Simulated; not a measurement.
Cost and result up the ladder for Cu(NCMe)(NH2) (C2H5CuN2) (10 atoms). Charge 0, multiplicity 1. Geometry: r2SCAN-D4/def2-SVP.

Cartesian coordinates in Å:
```
C 0.8569 0.1792 -0.8815
C 1.8106 0.5036 -1.9196
Cu -1.1246 -0.4218 1.2407
N 0.0833 -0.0734 -0.0442
N -2.3029 -0.8605 2.5345
H 2.4249 -0.3748 -2.1737
H 2.4778 1.3127 -1.5836
H 1.2856 0.8388 -2.8279
H -2.2255 -0.3101 3.3926
H -3.2862 -0.7937 2.2628
```

The program on 2 threads of Arm Neoverse V1 on a shared host. Times are rough, and most runs start from the orbitals of an earlier one. CAM-B3LYP-D4/def2-TZVP serves as the yardstick here, not as an exact answer. Differences are given only for rows in sets of like size (and for xTB, whose basis is part of the method), since another set adds its own error. Binding counts from free atoms at the same level (C triplet, Cu doublet, N quartet, H doublet; other spins of the atoms weren't run), without zero-point energy or a counterpoise term.

B3LYP takes the VWN-RPA correlation. Correlated methods freeze 13 core orbitals. The rows differ in basis, and correlated rows in double-zeta sets carry the largest basis error. No other spin state of charge 0 was run.

Correlated methods converge slowly with the basis, most of all in double-zeta sets.

```csv
level,functions,wall time,binding energy per atom (eV),difference from CAM-B3LYP-D4/def2-TZVP (eV),remarks
PBE-D4/def2-SVP,112,2 s,4.07,–,–
PBE0-D4/def2-SVP,112,2.6 s,3.90,–,–
PBE-D4/def2-TZVP (with forces),199,4.3 s,4.02,0.14,–
MP2/def2-TZVP,199,4.9 s,3.82,-0.06,test for broken spin undecided
PBE0-D4/def2-TZVP,199,5.5 s,3.86,-0.02,–
B3LYP-D4/def2-TZVP,199,5.5 s,3.87,-0.01,–
CAM-B3LYP-D4/def2-TZVP,199,6 s,3.88,0.00,–
r2SCAN-D4/def2-TZVP,199,7 s,3.88,0.00,–
CCSD(T)/def2-SVP,112,16 s,3.62,–,test for broken spin undecided
B97M-V/def2-TZVP,199,17 s,3.87,-0.01,–
```
